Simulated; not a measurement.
Program: an electronic-structure code. Geometries: PBE0-D4/def2-TZVP. ΔE: electronic, gas phase. CCSD(T)/CBS adds triple-zeta CCSD(T) − MP2 to the extrapolated MP2 energy (def2 sets, frozen cores). DFT in def2-TZVPP. B3LYP here is the variant with VWN-RPA as its local correlation; programs differ in this. Scalar relativity is left out up to krypton. Each species was taken in one conformer, which may not be the lowest.

Consider the redistribution: `CCB(N)O` + `[NH2][Zn][O][SiH3]` → `CCB(O)O[SiH3]` + `[NH2][Zn][NH2]`.

| level | ΔE (kJ/mol) | difference from CCSD(T)/CBS |
| --- | --- | --- |
| PBE-D4 | 9.3 | -3.8 |
| r2SCAN-D4 | 11.1 | -2.0 |
| PBE0-D4 | 12.0 | -1.1 |
| B3LYP-D4 | 11.4 | -1.7 |
| ωB97X-V | 12.5 | -0.6 |
| ωB97M-V | 10.4 | -2.7 |
| B2PLYP | 14.7 | 1.6 |
| PBE | 11.5 | -1.6 |
| r2SCAN | 11.9 | -1.2 |
| PBE0 | 14.1 | 1.0 |
| B3LYP | 14.8 | 1.7 |
| HF/def2-TZVPP | 23.0 | 9.9 |
| MP2/def2-TZVPP | 12.8 | -0.3 |
| SCS-MP2/def2-TZVPP | 15.5 | 2.4 |
| CCSD/def2-TZVPP | 14.8 | 1.7 |
| CCSD(T)/def2-TZVPP | 13.2 | 0.1 |
| HF/def2-QZVPP | 24.3 | 11.2 |
| MP2/def2-QZVPP | 13.2 | 0.1 |
| SCS-MP2/def2-QZVPP | 15.9 | 2.8 |
| HF/CBS(def2) | 24.5 | 11.4 |
| MP2/CBS(def2) | 12.7 | -0.4 |
| CCSD/CBS(def2) | 14.7 | 1.6 |
| CCSD(T)/CBS | 13.1 | 0 |

Largest T1 diagnostic among the species: 0.015.

The D4 term adds −3.4 kJ/mol with B3LYP and −2.0 kJ/mol with PBE0; it sums over pairs of atoms, weighted by their polarisabilities, and B3LYP, whose exchange is more repulsive, gets the larger term. In def2-TZVPP, CCSD(T) changes the Hartree–Fock value by −9.8 kJ/mol (the triples alone add −1.6 kJ/mol) and MP2 by −10.2 kJ/mol.

Wall-clock times of runs on species here (7 to 15 atoms): PBE-D4/def2-TZVPP single point (4 runs), 1.1 to 23 s each on 2 to 4 threads, plus one NVIDIA H100 GPU for one of the runs; PBE0-D4/def2-TZVP vibrational analysis (3 runs), 37 s to 1.9 min each on 4 threads. They ran on AMD EPYC 7R13 or Arm Neoverse V1 (where recorded). Some hosts and some GPUs were shared, so the times are rough. The program was a development build.
